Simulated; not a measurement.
Results of a calculation; reference values are marked as such.
Species: Kr+. Configuration: [Ar] 3d10 4s2 4p4 5p1 (not the ground configuration). Code: a radial shooting solver on a logarithmic mesh with Libxc functionals. Model: Dirac Kohn-Sham, LDA (Slater exchange, Perdew-Wang correlation), spin-unpolarised, spherical densities, finite nucleus; open shells fill j = l - 1/2 first; Fermi nuclear charge, rms radius 4.1884 fm.

Radial electron density D(r) = 4 pi r^2 rho(r):

```
   r/bohr * D(r) (the largest magnitude, 53, reaches the edge; | marks zero)
 0.001398 |*
 0.001628 |*
  0.00188 | *
 0.002188 | *
 0.002527 |  *
 0.002942 |   *
 0.003398 |   *
 0.003956 |     *
 0.004568 |      *
 0.005318 |        *
 0.006192 |           *
  0.00715 |             *
 0.008324 |                 *
 0.009614 |                    *
  0.01119 |                         *
  0.01293 |                             *
  0.01505 |                                 *
  0.01738 |                                      *
  0.02023 |                                         *
  0.02355 |                                            *
   0.0272 |                                             *
  0.03166 |                                             *
  0.03657 |                                            *
  0.04257 |                                          *
  0.04916 |                                       *
  0.05724 |                                      *
   0.0661 |                                      *
  0.07695 |                                         *
  0.08958 |                                             *
   0.1035 |                                                  *
   0.1204 |                                                      *
   0.1391 |                                                      *
   0.1619 |                                                  *
    0.187 |                                           *
   0.2177 |                                   *
   0.2514 |                               *
   0.2927 |                              *
   0.3408 |                                  *
   0.3935 |                                     *
   0.4581 |                                     *
   0.5291 |                                 *
    0.616 |                          *
   0.7114 |                  *
   0.8281 |           *
   0.9564 |       *
    1.113 |     *
    1.296 |     *
    1.497 |    *
    1.743 |   *
    2.013 |  *
    2.343 | *
    2.706 |*
     3.15 *
    3.638 *
    4.235 *
     4.93 *
    5.694 *
    6.629 *
    7.656 *
    8.912 *
    10.29 *
    11.98 *
    13.84 *
```

D(r) has 3 maxima, at r = 0.0292, 0.129, 0.430 bohr, and minima at 0.0605, 0.275 bohr, inside which lie 2.09, 11.06 electrons.

The calculation behind this took 0.12 s of wall time on one thread (processor not recorded).
